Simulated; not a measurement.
C2H6SZn can be A, `[CH3][Zn][CH2]S`, or B, `C[S][Zn][CH3]`.

Calculated with an electronic-structure code (gas phase, PBE0-D4/def2-TZVP geometries, no zero-point term in ΔE). CCSD(T)/CBS adds triple-zeta CCSD(T) − MP2 to the extrapolated MP2 energy (def2 sets, frozen cores). Functionals use def2-TZVPP. B3LYP here is the variant with VWN-RPA as its local correlation; programs differ in this. Scalar relativity is left out up to krypton. Each species was taken in one conformer, which may not be the lowest.

A:

```xyz
10

C     0.3724   -2.1286    0.0691
Zn    0.3512   -0.1973   -0.0846
C     0.2409    1.7482   -0.1825
S    -1.2970    2.2995    0.6212
H    -0.1451   -2.5951   -0.7730
H     1.3975   -2.5068    0.0854
H    -0.1212   -2.4510    0.9892
H     0.3261    2.1863   -1.1777
H     1.0367    2.1810    0.4298
H    -2.1614    1.4638    0.0231
```

B:

```xyz
10

C    -0.851    2.216    0.233
S    -0.681    1.279   -1.323
Zn    0.158   -0.605   -0.637
C     0.905   -2.294   -0.056
H    -1.533    1.728    0.928
H     0.112    2.380    0.715
H    -1.271    3.187   -0.033
H     1.036   -2.966   -0.907
H     1.880   -2.144    0.414
H     0.246   -2.781    0.666
```

Which isomer does CCSD(T)/CBS put lower? Give the gap. (An estimate is asked.)

The calculation gave: B, by 105.2 kJ/mol.

Give E(B) − E(A) in kJ/mol with CCSD(T)/def2-TZVPP, HF/def2-TZVPP, B3LYP, r2SCAN-D4, B3LYP-D4, CCSD/def2-TZVPP, PBE0-D4. (Estimate.)

Computed: CCSD(T)/def2-TZVPP -100.7, HF/def2-TZVPP -121.3, B3LYP -106.3, r2SCAN-D4 -105.8, B3LYP-D4 -105.6, CCSD/def2-TZVPP -102.5, PBE0-D4 -105.8. None reverses the order clearly.

Largest T1 diagnostic: 0.013.

From PBE to PBE0 (25 % exact exchange), in def2-TZVPP and without D4, E(B) − E(A) moves by −4.3 kJ/mol. In def2-TZVPP, CCSD(T) changes the Hartree–Fock value by +20.6 kJ/mol (the triples alone add +1.8 kJ/mol) and MP2 changes it by +19.9 kJ/mol.

Wall times of runs on species here (10 atoms): PBE0-D4/def2-TZVPP single point (2 runs), 3.2 to 3.6 s each; r2SCAN-D4/def2-TZVPP single point (2 runs), 4 to 4.2 s each; B3LYP-D4/def2-TZVPP single point (2 runs), 4.1 to 5.5 s each; PBE0-D4/def2-TZVP relaxation (2 runs), 19 to 22 s each; PBE0-D4/def2-TZVP vibrational analysis, 2.2 min. They ran on 4 threads of AMD EPYC 7B13 or Arm Neoverse V2. The hosts were shared, and the program was a development build.
